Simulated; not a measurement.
## Nudged elastic band run: Cl2GeH6OSi

The input (input.yaml):

```yaml
crystal:
  periodic: [false, false, false]
  atoms:
    - { symbol: Ge, position_ang: [-0.116921, 0.568193, -0.329532] }
    - { symbol: H, position_ang: [-0.320282, 0.509718, 1.196142] }
    - { symbol: Cl, position_ang: [1.999937, 0.553071, -0.79595] }
    - { symbol: H, position_ang: [-0.720291, 1.813643, -1.021967] }
    - { symbol: Cl, position_ang: [-1.082194, -1.153531, -1.249605] }
    - { symbol: O, position_ang: [0.886963, -1.980606, 1.422215] }
    - { symbol: Si, position_ang: [0.514451, -3.570934, 0.979052] }
    - { symbol: H, position_ang: [0.907043, -3.743232, -0.454444] }
    - { symbol: H, position_ang: [1.297545, -4.531086, 1.841552] }
    - { symbol: H, position_ang: [-0.94816, -3.886372, 1.150337] }
    - { symbol: H, position_ang: [1.071911, -1.853961, 2.3684] }
basis:
  gaussian: { orbitals: def2-SVP }
hamiltonian:
  xc: pbe
neb:
  order_check: false
  images: 5
  f_tol: 0.05
  max_iterations: 60
  final_atoms:
    - { symbol: Ge, position_ang: [0.04498752, -0.3776941, -0.71047755] }
    - { symbol: H, position_ang: [0.56130525, -0.15960969, 3.62038906] }
    - { symbol: Cl, position_ang: [1.92855422, -0.16912484, -1.75580026] }
    - { symbol: H, position_ang: [-0.41187906, 0.96341695, -0.11213517] }
    - { symbol: Cl, position_ang: [-1.40821867, -1.16180165, -2.11495676] }
    - { symbol: O, position_ang: [0.24416328, -1.54114648, 0.61141788] }
    - { symbol: Si, position_ang: [0.46211938, -3.22446985, 0.63988225] }
    - { symbol: H, position_ang: [1.40848961, -3.65218173, -0.44795699] }
    - { symbol: H, position_ang: [1.0375763, -3.54622175, 1.98670215] }
    - { symbol: H, position_ang: [-0.85555651, -3.92501506, 0.46330247] }
    - { symbol: H, position_ang: [0.4784607, -0.48124881, 2.9258329] }
  initial_path:
    images:
      - { positions_ang: [[-0.116921, 0.568193, -0.329532], [-0.320282, 0.509718, 1.196142], [1.999937, 0.553071, -0.79595], [-0.720291, 1.813643, -1.021967], [-1.082194, -1.153531, -1.249605], [0.886963, -1.980606, 1.422215], [0.514451, -3.570934, 0.979052], [0.907043, -3.743232, -0.454444], [1.297545, -4.531086, 1.841552], [-0.94816, -3.886372, 1.150337], [1.071911, -1.853961, 2.3684]] }
      - { positions_ang: [[-0.0816655, 0.38024717, -0.21199232], [-0.20534027, 0.33441899, 1.43830822], [2.0226524, 0.37407729, -0.78241142], [-0.73110341, 1.6335463, -0.83650467], [-1.07732503, -1.36932593, -1.07175294], [0.95261443, -1.8674933, 1.1606672], [0.51528385, -3.45482111, 0.87241419], [1.00853898, -3.82991767, -0.42312547], [1.11932997, -4.29091684, 1.88525849], [-0.93772523, -3.66761025, 0.89490189], [0.90474182, -1.51730164, 2.18043685]] }
      - { positions_ang: [[-0.04641, 0.19230133, -0.09445264], [-0.09039855, 0.15911998, 1.68047445], [2.04536779, 0.19508358, -0.76887284], [-0.74191583, 1.45344959, -0.65104235], [-1.07245606, -1.58512086, -0.89390089], [1.01826586, -1.75438059, 0.8991194], [0.5161167, -3.33870822, 0.76577637], [1.11003496, -3.91660334, -0.39180694], [0.94111493, -4.05074769, 1.92896497], [-0.92729046, -3.44884849, 0.63946677], [0.73757264, -1.18064229, 1.9924737]] }
      - { positions_ang: [[-0.0111545, 0.0043555, 0.02308703], [0.02454318, -0.01617903, 1.92264067], [2.06808319, 0.01608987, -0.75533426], [-0.75272824, 1.27335289, -0.46558002], [-1.06758709, -1.8009158, -0.71604883], [1.08391729, -1.64126789, 0.63757159], [0.51694956, -3.22259533, 0.65913856], [1.21153094, -4.00328902, -0.36048841], [0.7628999, -3.81057853, 1.97267146], [-0.91685569, -3.23008674, 0.38403166], [0.57040347, -0.84398293, 1.80451054]] }
      - { positions_ang: [[0.00755951, -0.12299437, -0.22143449], [0.20346387, -0.06398925, 2.4885568], [2.02157353, -0.04564836, -1.08882292], [-0.63911185, 1.17004091, -0.34776507], [-1.18113095, -1.58787775, -1.18235147], [0.80399928, -1.60789408, 0.62885369], [0.49867283, -3.22322017, 0.65271979], [1.27718383, -3.88625325, -0.3896446], [0.8544587, -3.7224596, 1.97734836], [-0.89642263, -3.46172951, 0.41045526], [0.53975588, -0.72307156, 2.17828466]] }
      - { positions_ang: [[0.02627351, -0.25034423, -0.46595602], [0.38238456, -0.11179947, 3.05447293], [1.97506388, -0.1073866, -1.42231159], [-0.52549545, 1.06672893, -0.22995012], [-1.29467481, -1.3748397, -1.64865412], [0.52408128, -1.57452028, 0.62013579], [0.4803961, -3.22384501, 0.64630102], [1.34283672, -3.76921749, -0.41880079], [0.9460175, -3.63434068, 1.98202526], [-0.87598957, -3.69337229, 0.43687887], [0.50910829, -0.60216018, 2.55205878]] }
      - { positions_ang: [[0.04498752, -0.3776941, -0.71047755], [0.56130525, -0.15960969, 3.62038906], [1.92855422, -0.16912484, -1.75580026], [-0.41187906, 0.96341695, -0.11213517], [-1.40821867, -1.16180165, -2.11495676], [0.24416328, -1.54114648, 0.61141788], [0.46211938, -3.22446985, 0.63988225], [1.40848961, -3.65218173, -0.44795699], [1.0375763, -3.54622175, 1.98670215], [-0.85555651, -3.92501506, 0.46330247], [0.4784607, -0.48124881, 2.9258329]] }
```

Launched with:

```bash
$ dft run input.yaml --threads 4 --pin off --max-ram 5120MiB --backend cpu --events-out ev --progress --plain --runs-dir out
```

Output, in part (warnings, iteration lines, the closing report on the highest movable image, with atoms numbered from 0):

```
NEB end point (image 0): max|allowed force component| = 2.027e-2 eV/Å (the criterion of neb.relax_end_points is 1.000e-2)
NEB end point (image 6): max|allowed force component| = 1.374e-2 eV/Å (the criterion of neb.relax_end_points is 1.000e-2)
NEB iter   1: max|band force component| = 4.979e0 eV/Å  barrier→ = 5.2840 eV  barrier← = 5.5172 eV  Δτ_max = 0.2000 Å  (195 SCF iters)
NEB iter   2: max|band force component| = 2.686e0 eV/Å  barrier→ = 3.2298 eV  barrier← = 3.4630 eV  Δτ_max = 0.2000 Å  (168 SCF iters)
NEB iter   3: max|band force component| = 6.606e0 eV/Å  barrier→ = 2.0227 eV  barrier← = 2.2558 eV  Δτ_max = 0.1002 Å  (156 SCF iters)
NEB iter   4: max|band force component| = 1.210e0 eV/Å  barrier→ = 1.7150 eV  barrier← = 1.9481 eV  Δτ_max = 0.2000 Å  (145 SCF iters)
NEB iter   5: max|band force component| = 8.223e-1 eV/Å  barrier→ = 1.1206 eV  barrier← = 1.3537 eV  Δτ_max = 0.1983 Å  (150 SCF iters)
NEB iter   6: max|band force component| = 1.015e0 eV/Å  barrier→ = 0.9804 eV  barrier← = 1.2135 eV  CI = image 3  Δτ_max = 0.2000 Å  (146 SCF iters)
NEB iter   7: max|band force component| = 8.241e-1 eV/Å  barrier→ = 1.4447 eV  barrier← = 1.6778 eV  CI = image 3  Δτ_max = 0.2000 Å  (152 SCF iters)
NEB iter   8: max|band force component| = 8.835e-1 eV/Å  barrier→ = 1.6685 eV  barrier← = 1.9016 eV  CI = image 3  Δτ_max = 0.0992 Å  (149 SCF iters)
NEB iter   9: max|band force component| = 2.216e-1 eV/Å  barrier→ = 1.5954 eV  barrier← = 1.8285 eV  CI = image 3  Δτ_max = 0.0652 Å  (145 SCF iters)
NEB iter  10: max|band force component| = 1.926e-1 eV/Å  barrier→ = 1.5836 eV  barrier← = 1.8167 eV  CI = image 3  Δτ_max = 0.0566 Å  (148 SCF iters)
NEB iter  11: max|band force component| = 2.795e-1 eV/Å  barrier→ = 1.5768 eV  barrier← = 1.8099 eV  CI = image 3  Δτ_max = 0.0283 Å  (145 SCF iters)
NEB iter  12: max|band force component| = 2.345e-1 eV/Å  barrier→ = 1.5712 eV  barrier← = 1.8043 eV  CI = image 3  Δτ_max = 0.0567 Å  (148 SCF iters)
NEB iter  13: max|band force component| = 2.243e-1 eV/Å  barrier→ = 1.5579 eV  barrier← = 1.7910 eV  CI = image 3  Δτ_max = 0.1135 Å  (142 SCF iters)
NEB iter  14: max|band force component| = 1.179e-1 eV/Å  barrier→ = 1.5375 eV  barrier← = 1.7706 eV  CI = image 3  Δτ_max = 0.1124 Å  (143 SCF iters)
NEB iter  15: max|band force component| = 1.585e-1 eV/Å  barrier→ = 1.5153 eV  barrier← = 1.7484 eV  CI = image 3  Δτ_max = 0.0567 Å  (142 SCF iters)
NEB iter  16: max|band force component| = 1.327e-1 eV/Å  barrier→ = 1.5052 eV  barrier← = 1.7383 eV  CI = image 3  Δτ_max = 0.0566 Å  (141 SCF iters)
NEB iter  17: max|band force component| = 1.725e-1 eV/Å  barrier→ = 1.4928 eV  barrier← = 1.7259 eV  CI = image 3  Δτ_max = 0.0284 Å  (145 SCF iters)
NEB iter  18: max|band force component| = 1.694e-1 eV/Å  barrier→ = 1.4865 eV  barrier← = 1.7196 eV  CI = image 3  Δτ_max = 0.0284 Å  (147 SCF iters)
NEB iter  19: max|band force component| = 1.442e-1 eV/Å  barrier→ = 1.4805 eV  barrier← = 1.7136 eV  CI = image 3  Δτ_max = 0.0284 Å  (145 SCF iters)
NEB iter  20: max|band force component| = 1.559e-1 eV/Å  barrier→ = 1.4747 eV  barrier← = 1.7078 eV  CI = image 3  Δτ_max = 0.0284 Å  (147 SCF iters)
NEB iter  21: max|band force component| = 1.672e-1 eV/Å  barrier→ = 1.4690 eV  barrier← = 1.7021 eV  CI = image 3  Δτ_max = 0.0567 Å  (147 SCF iters)
NEB iter  22: max|band force component| = 1.858e-1 eV/Å  barrier→ = 1.4581 eV  barrier← = 1.6912 eV  CI = image 3  Δτ_max = 0.0567 Å  (144 SCF iters)
NEB iter  23: max|band force component| = 1.965e-1 eV/Å  barrier→ = 1.4477 eV  barrier← = 1.6808 eV  CI = image 3  Δτ_max = 0.0567 Å  (143 SCF iters)
NEB iter  24: max|band force component| = 2.002e-1 eV/Å  barrier→ = 1.4380 eV  barrier← = 1.6711 eV  CI = image 3  Δτ_max = 0.0566 Å  (143 SCF iters)
NEB iter  25: max|band force component| = 1.884e-1 eV/Å  barrier→ = 1.4297 eV  barrier← = 1.6628 eV  CI = image 3  Δτ_max = 0.0567 Å  (144 SCF iters)
NEB iter  26: max|band force component| = 1.855e-1 eV/Å  barrier→ = 1.4217 eV  barrier← = 1.6549 eV  CI = image 3  Δτ_max = 0.0566 Å  (144 SCF iters)
NEB iter  27: max|band force component| = 1.623e-1 eV/Å  barrier→ = 1.4158 eV  barrier← = 1.6489 eV  CI = image 3  Δτ_max = 0.0566 Å  (146 SCF iters)
NEB iter  28: max|band force component| = 1.878e-1 eV/Å  barrier→ = 1.4099 eV  barrier← = 1.6430 eV  CI = image 3  Δτ_max = 0.0283 Å  (147 SCF iters)
NEB iter  29: max|band force component| = 1.882e-1 eV/Å  barrier→ = 1.4077 eV  barrier← = 1.6408 eV  CI = image 3  Δτ_max = 0.0283 Å  (146 SCF iters)
NEB iter  30: max|band force component| = 1.715e-1 eV/Å  barrier→ = 1.4058 eV  barrier← = 1.6389 eV  CI = image 3  Δτ_max = 0.0283 Å  (147 SCF iters)
NEB iter  31: max|band force component| = 1.280e-1 eV/Å  barrier→ = 1.4043 eV  barrier← = 1.6374 eV  CI = image 3  Δτ_max = 0.0283 Å  (146 SCF iters)
NEB iter  32: max|band force component| = 6.997e-2 eV/Å  barrier→ = 1.4030 eV  barrier← = 1.6361 eV  CI = image 3  Δτ_max = 0.0566 Å  (147 SCF iters)
NEB iter  33: max|band force component| = 1.714e-1 eV/Å  barrier→ = 1.4024 eV  barrier← = 1.6355 eV  CI = image 3  Δτ_max = 0.0283 Å  (146 SCF iters)
NEB iter  34: max|band force component| = 1.519e-1 eV/Å  barrier→ = 1.4008 eV  barrier← = 1.6339 eV  CI = image 3  Δτ_max = 0.0283 Å  (146 SCF iters)
NEB iter  35: max|band force component| = 8.040e-2 eV/Å  barrier→ = 1.4006 eV  barrier← = 1.6337 eV  CI = image 3  Δτ_max = 0.0283 Å  (147 SCF iters)
NEB iter  36: max|band force component| = 5.385e-2 eV/Å  barrier→ = 1.4002 eV  barrier← = 1.6333 eV  CI = image 3  Δτ_max = 0.0283 Å  (147 SCF iters)
NEB iter  37: max|band force component| = 5.024e-2 eV/Å  barrier→ = 1.4001 eV  barrier← = 1.6332 eV  CI = image 3  Δτ_max = 0.0283 Å  (141 SCF iters)
NEB iter  38: max|band force component| = 4.530e-2 eV/Å  barrier→ = 1.3999 eV  barrier← = 1.6330 eV  CI = image 3  Δτ_max = 0.0000 Å  (288 SCF iters)
Total energy: -91542.73689317 eV, -3364.1335309285 hartree
Atom 0 at     0.163720    -0.111209    -0.064764 Å, force     0.005507     0.012586    -0.005472 eV/Å
Atom 1 at     0.936298     0.262639     1.547350 Å, force    -0.001054     0.004386    -0.000935 eV/Å
Atom 2 at     1.811036     0.894378    -1.075667 Å, force    -0.000833    -0.005481     0.000141 eV/Å
Atom 3 at    -1.097293     0.730265     0.237665 Å, force    -0.001638     0.002880    -0.003857 eV/Å
Atom 4 at    -0.560453    -1.409228    -1.732561 Å, force    -0.002884     0.002475     0.002803 eV/Å
Atom 5 at     0.443830    -1.718545     1.036068 Å, force    -0.001399    -0.012908     0.017853 eV/Å
Atom 6 at     0.262409    -3.431397     0.874646 Å, force     0.002067     0.008141    -0.000091 eV/Å
Atom 7 at     1.144884    -3.940873    -0.221105 Å, force     0.001862     0.001392    -0.001526 eV/Å
Atom 8 at     0.705887    -3.971879     2.202158 Å, force     0.001843    -0.001430    -0.000696 eV/Å
Atom 9 at    -1.176482    -3.761993     0.627857 Å, force     0.001296    -0.001243    -0.000286 eV/Å
Atom 10 at     0.856167    -0.817255     1.674552 Å, force    -0.004767    -0.010797    -0.007933 eV/Å
Dipole moment:    -0.102282    -0.261201     0.492012 e Å
```

The forces met the threshold. Neighbouring images differ by up to 1.5 eV, so the band resolves the path poorly. A vibrational analysis at the climbing image gives one clearly imaginary mode, 1184i cm⁻¹: a first-order saddle point. The orbitals stay closed-shell, which can raise the energy where a bond breaks towards radicals; this wasn't checked here.

Final band (atoms are numbered from 1 in the order of the input):

| image | path coordinate (Å) | energy (kcal/mol) | Ge1–H2 (Å) | O6–H11 (Å) | Ge1–O6 (Å) |
| --- | --- | --- | --- | --- | --- |
| 0 | 0.00 | 0.0 | 1.54 | 0.97 | 3.25 |
| 1 | 1.32 | 0.6 | 1.54 | 0.97 | 3.34 |
| 2 | 2.64 | 10.7 | 1.55 | 0.97 | 2.63 |
| 3 | 3.96 | 32.3 | 1.83 | 1.18 | 1.97 |
| 4 | 5.36 | -2.8 | 2.99 | 2.18 | 1.78 |
| 5 | 6.76 | -5.2 | 3.88 | 2.59 | 1.77 |
| 6 | 8.16 | -5.4 | 4.37 | 2.56 | 1.77 |

Run time: 3.2 min on 4 threads of Intel(R) Xeon(R) Platinum 8488C (Sapphire Rapids) (shared host), peak memory 0.22 GiB.
